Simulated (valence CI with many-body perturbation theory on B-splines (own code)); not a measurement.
## Rf XCII: calculated level list

Calculated by relativistic CI+MBPT: three valence electrons over a frozen Dirac-Fock core [Ne], radial functions for each j: 11 s, 11 p, 10 d, 8 f, 5 g, 2 h, with the one-electron correlation potential Σ1 (screened to all orders), the two-electron term Σ2, the three-electron term Σ3, Breit, model QED; selected single and double excitations, second order for the rest, scaled by the run's own slope (own B-spline code, finite nucleus).

The last digits are not significant, and no measured levels were compared; by estimate large intervals hold to a few tenths of a per cent, small ones and those within an open d or f shell to about a per cent.

Levels 136 to 168 of 168, with energies above the lowest level, (3s^2 3p1/2) J=1/2. "Leading %" is the weight of the configuration and term that name the level; weights of strongly mixed levels are sums over their largest components and can fall short. In the jj column 3d3/2^4 stands for four electrons in 3d with j = 3/2.

| No. | Configuration | Term | J | E (eV) | Leading % | g | Second component | Leading jj |
| --- | --- | --- | --- | --- | --- | --- | --- | --- |
| 136 | 3p.3d2 | 4G° | 11/2 | 8012.4 | 74 | 1.199 | 26 % 3p.3d2 2H° | 3p3/2 3d5/2^2 (100 %) |
| 137 | 3p.3d2 | 2D° | 5/2 | 8032.0 | 52 | 1.196 | 20 % 3p.3d2 4P° | 3p3/2 3d5/2^2 (100 %) |
| 138 | 3p.3d2 | 2F° | 7/2 | 8034.8 | 50 | 1.213 | 41 % 3p.3d2 4D° | 3p3/2 3d5/2^2 (100 %) |
| 139 | 3p2.4p | 2P° | 1/2 | 8035.0 | 47 | 0.643 | 37 % 3p2.4p 4D° | 3p1/2^2 4p1/2 (99 %) |
| 140 | 3p.3d2 | 4F° | 9/2 | 8039.5 | 54 | 1.194 | 40 % 3p.3d2 2G° | 3p3/2 3d5/2^2 (100 %) |
| 141 | 3d3 | 2D | 5/2 | 8046.0 | 54 | 1.170 | 25 % 3d3 2F | 3d3/2^2 3d5/2 (100 %) |
| 142 | 3p.3d2 | 2P° | 1/2 | 8063.4 | 64 | 0.988 | 23 % 3p.3d2 2S° | 3p3/2 3d5/2^2 (100 %) |
| 143 | 3p.3d2 | 2F° | 7/2 | 8084.7 | 51 | 1.168 | 31 % 3p.3d2 4D° | 3p3/2 3d5/2^2 (100 %) |
| 144 | 3p.3d2 | 2D° | 5/2 | 8090.5 | 59 | 1.142 | 15 % 3p.3d2 2F° | 3p3/2 3d5/2^2 (100 %) |
| 145 | 3p.3d2 | 2P° | 3/2 | 8091.3 | 66 | 1.259 | 11 % 3p.3d2 2D° | 3p3/2 3d5/2^2 (100 %) |
| 146 | 3p.3d2 | 2P° | 3/2 | 8110.7 | 50 | 1.244 | 29 % 3p.3d2 2D° | 3p3/2 3d5/2^2 (99 %) |
| 147 | 3s2.4p | 2P° | 3/2 | 8259.9 | 99 | 1.318 |  | 3s^2 4p3/2 (99 %) |
| 148 | 3d3 | 4F | 7/2 | 8372.9 | 74 | 1.125 | 24 % 3d3 2G | 3d3/2 3d5/2^2 (100 %) |
| 149 | 3d3 | 4F | 9/2 | 8379.1 | 46 | 1.107 | 39 % 3d3 2H | 3d3/2 3d5/2^2 (100 %) |
| 150 | 3s2.4d | 2D | 3/2 | 8388.3 | 99 | 0.784 |  | 3s^2 4d3/2 (99 %) |
| 151 | 3d3 | 2H | 11/2 | 8391.1 | 100 | 1.063 |  | 3d3/2 3d5/2^2 (100 %) |
| 152 | 3d3 | 4P | 3/2 | 8392.4 | 39 | 1.066 | 35 % 3d3 2D | 3d3/2 3d5/2^2 (100 %) |
| 153 | 3d3 | 4P | 5/2 | 8396.6 | 46 | 1.320 | 34 % 3d3 2D | 3d3/2 3d5/2^2 (100 %) |
| 154 | 3d3 | 2P | 1/2 | 8397.2 | 55 | 1.550 | 45 % 3d3 4P | 3d3/2 3d5/2^2 (100 %) |
| 155 | 3d3 | 2F | 7/2 | 8410.2 | 72 | 1.054 | 25 % 3d3 2G | 3d3/2 3d5/2^2 (100 %) |
| 156 | 3d3 | 2F | 5/2 | 8414.2 | 50 | 1.051 | 35 % 3d3 2D | 3d3/2 3d5/2^2 (100 %) |
| 157 | 3d3 | 2D | 3/2 | 8451.1 | 86 | 0.820 | 10 % 3d3 2P | 3d3/2 3d5/2^2 (100 %) |
| 158 | 3s.3p.4p | 4P | 3/2 | 8512.4 | 33 | 1.410 | 26 % 3s.3p.4p 4D | 3s 3p1/2 4p3/2 (100 %) |
| 159 | 3s.3p.4p | 4D | 5/2 | 8528.7 | 31 | 1.281 | 25 % 3s.3p.4p 2D | 3s 3p1/2 4p3/2 (77 %) |
| 160 | 3s.3p.4p | 2D | 3/2 | 8540.9 | 43 | 1.218 | 26 % 3s.3p.4p 2P | 3s 3p1/2 4p3/2 (100 %) |
| 161 | 3s.3p.4p | 2P | 1/2 | 8543.0 | 45 | 1.327 | 21 % 3s.3p.4p 2S | 3s 3p1/2 4p3/2 (100 %) |
| 162 | 3s2.4d | 2D | 5/2 | 8563.7 | 77 | 1.215 | 10 % 3s.3p.4p 4D | 3s^2 4d5/2 (77 %) |
| 163 | 3s2.4f | 2F° | 5/2 | 8632.4 | 92 | 0.852 |  | 3s^2 4f5/2 (92 %) |
| 164 | 3s.3p.4d | 4F° | 3/2 | 8640.1 | 53 | 0.722 | 16 % 3s.3p.4d 2D° | 3s 3p1/2 4d3/2 (100 %) |
| 165 | 3s.3p.4d | 2F° | 5/2 | 8667.3 | 40 | 0.981 | 32 % 3s.3p.4d 4F° | 3s 3p1/2 4d3/2 (92 %) |
| 166 | 3s.3p.4d | 2D° | 3/2 | 8667.9 | 28 | 0.985 | 22 % 3s.3p.4d 4F° | 3s 3p1/2 4d3/2 (100 %) |
| 167 | 3s.3p.4d | 4D° | 1/2 | 8669.7 | 52 | 0.436 | 42 % 3s.3p.4d 2P° | 3s 3p1/2 4d3/2 (100 %) |
| 168 | 3s2.4f | 2F° | 7/2 | 8706.7 | 99 | 1.129 |  | 3s^2 4f7/2 (99 %) |

Timing: the calculation behind this needed 77 s of wall time on one thread of Arm Neoverse V1. The host was shared with other jobs, which can slow a run.
